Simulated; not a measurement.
Question: The flerovium ion Fl3+ is in [Rn] 5f14 6d10 7s1. Method: scalar-relativistic Kohn-Sham, PBE, spin-polarised, spherical densities, finite nucleus; Fermi nuclear charge, rms radius of each element as measured or else 0.836 A^(1/3) + 0.57 fm; computed with a radial shooting solver on a logarithmic mesh with Libxc functionals. Open shells are filled with parallel spins first. One electron is removed from 6d, 5f, 7s, 6p in turn, with full relaxation. Which removal costs least, and what does each cost?

Answer: 7s 46.349 eV; 6d 50.427 eV; 6p 112.77 eV; 5f 137.10 eV. The 7s electron leaves first.

Timing: 5 timed runs behind this needed 0.55 to 0.67 s of wall time each (median 0.56 s), on one thread (processor not recorded).
